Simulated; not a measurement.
Values are calculated unless marked as measured or tabulated.
Species: neutral chlorine. Configuration: [Ne] 3s2 3p5. Level of theory: scalar-relativistic Kohn-Sham, SOGGA, spin-unpolarised, spherical densities, point nucleus (a radial shooting solver on a logarithmic mesh with Libxc functionals).

Normalised radial functions P(r) = r R(r), r in bohr:

| r | 2s | 2p |
|---|---|---|
| 0.003324 | 0.1227 | 0.0018 |
| 0.003778 | 0.1383 | 0.0023 |
| 0.004259 | 0.1545 | 0.0029 |
| 0.004802 | 0.1724 | 0.0036 |
| 0.005415 | 0.1921 | 0.0046 |
| 0.006154 | 0.2153 | 0.0059 |
| 0.006938 | 0.2392 | 0.0074 |
| 0.007823 | 0.2653 | 0.0093 |
| 0.008821 | 0.2937 | 0.0116 |
| 0.01002 | 0.3264 | 0.0148 |
| 0.0113 | 0.3595 | 0.0186 |
| 0.01274 | 0.3946 | 0.0233 |
| 0.01448 | 0.4343 | 0.0296 |
| 0.01633 | 0.4731 | 0.0370 |
| 0.01841 | 0.5131 | 0.0461 |
| 0.02076 | 0.5535 | 0.0574 |
| 0.0236 | 0.5961 | 0.0722 |
| 0.0266 | 0.6343 | 0.0894 |
| 0.03 | 0.6694 | 0.1104 |
| 0.03382 | 0.6995 | 0.1358 |
| 0.03844 | 0.7239 | 0.1687 |
| 0.04334 | 0.7368 | 0.2058 |
| 0.04887 | 0.7371 | 0.2499 |
| 0.0551 | 0.7219 | 0.3018 |
| 0.06262 | 0.6849 | 0.3668 |
| 0.0706 | 0.6274 | 0.4373 |
| 0.07961 | 0.5449 | 0.5176 |
| 0.09048 | 0.4268 | 0.6139 |
| 0.102 | 0.2866 | 0.7137 |
| 0.115 | 0.1184 | 0.8213 |
| 0.1297 | -0.0759 | 0.9347 |
| 0.1474 | -0.3065 | 1.0584 |
| 0.1662 | -0.5371 | 1.1726 |
| 0.1874 | -0.7719 | 1.2798 |
| 0.2113 | -0.9987 | 1.3740 |
| 0.2401 | -1.2166 | 1.4526 |
| 0.2707 | -1.3836 | 1.4990 |
| 0.3052 | -1.5016 | 1.5131 |
| 0.3469 | -1.5625 | 1.4883 |
| 0.3911 | -1.5534 | 1.4260 |
| 0.441 | -1.4811 | 1.3273 |
| 0.4972 | -1.3526 | 1.1967 |
| 0.5651 | -1.1680 | 1.0310 |
| 0.6372 | -0.9684 | 0.8614 |
| 0.7184 | -0.7623 | 0.6897 |
| 0.81 | -0.5674 | 0.5271 |
| 0.9206 | -0.3877 | 0.3744 |
| 1.038 | -0.2535 | 0.2564 |
| 1.17 | -0.1540 | 0.1648 |
| 1.32 | -0.0862 | 0.0988 |
| 1.5 | -0.0421 | 0.0525 |
| 1.691 | -0.0193 | 0.0265 |
| 1.907 | -0.0080 | 0.0121 |
| 2.167 | -0.0027 | 0.0047 |
| 2.443 | -0.0008 | 0.0017 |
| 2.755 | -0.0002 | 0.0005 |
| 3.106 | -0.0001 | 0.0001 |
| 3.53 | 0.0000 | 0.0000 |
| 3.98 | 0.0000 | 0.0000 |
| 4.488 | 0.0000 | 0.0000 |
| 5.06 | 0.0000 | 0.0000 |
| 5.751 | 0.0000 | 0.0000 |
| 6.484 | 0.0000 | 0.0000 |

2s: eigenvalue -252.06 eV, 1 radial node at r = 0.124 bohr, <r> = 0.445 bohr, 90 % of the charge inside 0.696 bohr. 2p: eigenvalue -191.27 eV, 0 radial nodes, <r> = 0.407 bohr, 90 % of the charge inside 0.676 bohr.

The run behind this took 0.09 s (wall time) on one thread (processor not recorded).
